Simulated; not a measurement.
A nudged elastic band was laid between two geometries of C2H2ClIOSi (8 atoms, charge 0, multiplicity 1).

Theory: RKS revPBE-D4/def2-SVP.

| Property | Result |
| --- | --- |
| movable images | 7 |
| climbing image | yes |
| spring | 0.5 eV/Å² |
| optimiser | quadratic models (default) |
| start path | through a guess of the saddle point |
| force threshold | 0.05 eV/Å |
| iteration limit | 60 |
| end points | relaxed |

Image 0:

```xyz
8
Properties=species:S:1:pos:R:3
Cl -2.303 -1.208 -0.286
C -0.793 -0.424 -0.102
C -0.132 0.454 -0.923
I -0.691 1.234 -2.793
O 1.076 0.841 -0.374
Si 0.689 -0.210 1.007
H 1.683 -1.321 1.141
H 0.563 0.578 2.274
```

Image 8:

```xyz
8
Properties=species:S:1:pos:R:3
Cl -2.053 -1.534 -0.610
C -0.718 -0.651 0.001
C -0.161 0.446 -0.554
I -0.666 1.612 -2.236
O 0.998 0.813 0.187
Si 0.377 -0.750 1.621
H 1.412 -1.725 1.013
H 0.903 1.733 0.522
```

Q: Which bonds break or form, and what moves?

A: Bonds broken: Si6–H8. Bonds formed: O5–H8.

Q: What energy profile does the band end with?

A: It converged. The highest image is number 5 of 0 to 8, 2.30 eV above the first end and 0.75 eV above the last; the last end lies 1.55 eV above the first. Another band between the same ends (7 images) ends at a top of the same energy, where a vibrational analysis finds 1 clearly imaginary mode. The orbitals stay closed-shell, which can raise the energy where a bond breaks towards radicals; this wasn't checked here.

| image | path coordinate (Å) | energy (eV) | Si6–H8 (Å) | O5–H8 (Å) |
| --- | --- | --- | --- | --- |
| 0 | 0.00 | 0.00 | 1.50 | 2.71 |
| 1 | 0.41 | 0.03 | 1.50 | 2.64 |
| 2 | 0.83 | 0.18 | 1.49 | 2.47 |
| 3 | 1.24 | 0.64 | 1.49 | 2.14 |
| 4 | 1.66 | 1.59 | 1.54 | 1.73 |
| 5 | 2.07 | 2.30 | 1.71 | 1.28 |
| 6 | 2.45 | 1.91 | 2.07 | 1.02 |
| 7 | 2.83 | 1.64 | 2.45 | 0.99 |
| 8 | 3.20 | 1.55 | 2.77 | 0.98 |

Q: What is the geometry of the highest image?

A: 
```xyz
8
Properties=species:S:1:pos:R:3
Cl -2.168 -1.373 -0.479
C -0.662 -0.629 -0.118
C -0.071 0.418 -0.780
I -0.819 1.581 -2.382
O 1.086 0.821 -0.155
Si 0.460 -0.456 1.389
H 1.451 -1.606 1.424
H 0.814 1.187 1.046
```

Time of the run: 5.5 min on 2 threads of Arm Neoverse N1 (shared host), peak memory 0.18 GiB.
